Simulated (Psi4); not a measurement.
CdI₂ (SMILES [I][Cd][I]), singlet, at a GFN2-xTB geometry (bent here, whereas the true gas-phase molecule is linear and has no dipole moment) (core potentials on Cd, I).

The Psi4 input:
```
memory 2 GB

molecule mol {
0 1
Cd   -0.452711    0.220262    0.313136
I     0.020976    1.798468   -1.743063
I     0.389026   -1.997951    1.459468
}

set {
  basis def2-svpd
  reference rks
}

energy('svwn')
print_variables()
```

Question: Give the total energy at the level SVWN/def2-SVPD run with Psi4.

Answer: -763.5207 Eh

Question: Give the dipole moment at the level SVWN/def2-SVPD.

Answer: 1.56 D

Question: Predict the number of basis functions from SVWN/def2-SVPD.

Answer: 104
